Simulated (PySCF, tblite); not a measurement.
Isomers of C6H11FSi2. Level: GFN2-xTB in tblite, geometry and Hessian alike; calculated harmonic values, unscaled, isolated species. Errors from tens to a few hundred cm⁻¹ against measured bands are possible. Modes of hydrogen on silicon can be 10 to 20 % off. One conformer each.

Electronic energies: PBE0/pcSseg-1 single points on the GFN2-xTB geometries (PySCF, gas phase).

```json
{"SMILES": "CC#C[Si@@H]1C[SiH2][C@@H](F)C1", "electronic energy, lowest = 0 (kJ/mol)": "114.6"}
{"SMILES": "C#C[SiH2][Si@H]1C[C@H](CF)C1", "electronic energy, lowest = 0 (kJ/mol)": "252.1"}
{"SMILES": "C#CCC[Si]1(F)C[SiH2]C1", "electronic energy, lowest = 0 (kJ/mol)": "0.0"}
```

Q: How do GFN2-xTB zero-point energies change the relative energies?

A: 
```csv
SMILES,ZPE (kJ/mol),of it from modes above 1550 cm⁻¹,electronic (kJ/mol),"with ZPE, lowest = 0 (kJ/mol)",lowest mode (cm⁻¹),rings
C#CCC[Si]1(F)C[SiH2]C1,384.8,204.4,0.0,0.0,22,1
CC#C[Si@@H]1C[SiH2][C@@H](F)C1,379.7,197.1,114.6,109.6,4,1
C#C[SiH2][Si@H]1C[C@H](CF)C1,380.3,196.8,252.1,247.6,8,1
```

The zero-point energies span 5.1 kJ/mol, from `CC#C[Si@@H]1C[SiH2][C@@H](F)C1` to `C#CCC[Si]1(F)C[SiH2]C1`. The order is unchanged.

Q: And how do the electronic energies of GFN2-xTB itself compare?

A: `C#CCC[Si]1(F)C[SiH2]C1` 0.0; `CC#C[Si@@H]1C[SiH2][C@@H](F)C1` 67.7; `C#C[SiH2][Si@H]1C[C@H](CF)C1` 151.8 kJ/mol, lowest = 0. Against the energies above, taken from the same isomer `C#CCC[Si]1(F)C[SiH2]C1`, the largest difference is 100.3 kJ/mol.

Wall time of the runs with 20 atoms in the input: PBE0/pcSseg-1 NMR shielding in PySCF (3 runs), 79 s to 2.1 min each. They ran on one thread of Arm Neoverse N1 or Intel Xeon at 2.5 GHz. The hosts were shared with other jobs.
